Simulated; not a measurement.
The numbers below are computed, except where a source is named.
All-electron atom: Fm3+ in [Rn] 5f11. Code: a radial shooting solver on a logarithmic mesh with Libxc functionals. Model: scalar-relativistic Kohn-Sham, r2SCAN, spin-polarised, spherical densities, finite nucleus; open shells are filled with parallel spins first (spin-orbit coupling, left out, can overturn this in heavy ions); meta-GGA in the generalised Kohn-Sham scheme; Fermi nuclear charge, rms radius 5.89 fm (estimated from 0.836 A^(1/3) + 0.57 fm).

Local quantities along the radius. ELF = 1/(1 + alpha^2) is the electron localisation function; alpha = (tau - tau_W)/tau_unif compares the Pauli kinetic energy density with that of the uniform gas (summed over spins). tau is taken from the large components.

```
   r/bohr * ELF (the largest magnitude, 1, reaches the edge; | marks zero)
0.0008979 |                                                      *
 0.001037 |                                                      *
 0.001198 |                                                      *
 0.001394 |                                                      *
  0.00161 |                                                      *
 0.001859 |                                                      *
 0.002147 |                                                      *
   0.0025 |                                                      *
 0.002887 |                                                      *
 0.003334 |                                                      *
 0.003851 |                                                      *
 0.004483 |                                                      *
 0.005177 |                                                     *
 0.005979 |                                                    *
 0.006905 |                                                   *
 0.008039 |                                                *
 0.009284 |                                           *
  0.01072 |                                    *
  0.01238 |                           *
   0.0143 |                    *
  0.01665 |                 *
  0.01923 |                   *
   0.0222 |                        *
  0.02564 |                               *
  0.02985 |                                     *
  0.03448 |                                        *
  0.03982 |                                       *
  0.04598 |                                   *
  0.05353 |                          *
  0.06182 |                   *
   0.0714 |                   *
  0.08245 |                          *
  0.09599 |                                  *
   0.1109 |                                      *
    0.128 |                                   *
   0.1479 |                         *
   0.1721 |                 *
   0.1988 |                    *
   0.2296 |                               *
   0.2651 |                                      *
   0.3062 |                                     *
   0.3565 |                             *
   0.4117 |                 *
   0.4754 |                *
   0.5491 |                          *
   0.6392 |                                  *
   0.7382 |                                 *
   0.8526 |                            *
   0.9846 |                        *
    1.146 |                        *
    1.324 |                           *
    1.529 |                             *
    1.766 |                           *
    2.055 |                    *
    2.374 |           *
    2.741 |   *
    3.166 |*
    3.686 *
    4.257 *
    4.916 *
```

On this mesh the ELF has minima near r = 0.017, 0.071, 0.17, 0.48, 0.98 bohr, which separate the shells, and maxima near 0.034 (0.75), 0.11 (0.70), 0.27 (0.70), 0.64 (0.64), 1.5 (0.55).

Self-consistent cycle (total energy in hartree, residual of the potential): 1: -34658.84626, 3e+01; 2: -34688.72762, 1e+01; 3: -34694.95025, 2e+00; 4: -34694.83640, 1e+00; 5: -34695.17511, 4e-01; 6: -34695.26148, 8e-02; 7: -34695.26511, 9e-03; 8: -34695.26512, 5e-03; 9: -34695.26513, 2e-04; 10: -34695.26513, 1e-04; 11: -34695.26513, 3e-05; 12: -34695.26513, 7e-06.

Run time: the calculation behind this took 0.43 s on one thread of Arm Neoverse N1. The host was shared with other jobs.
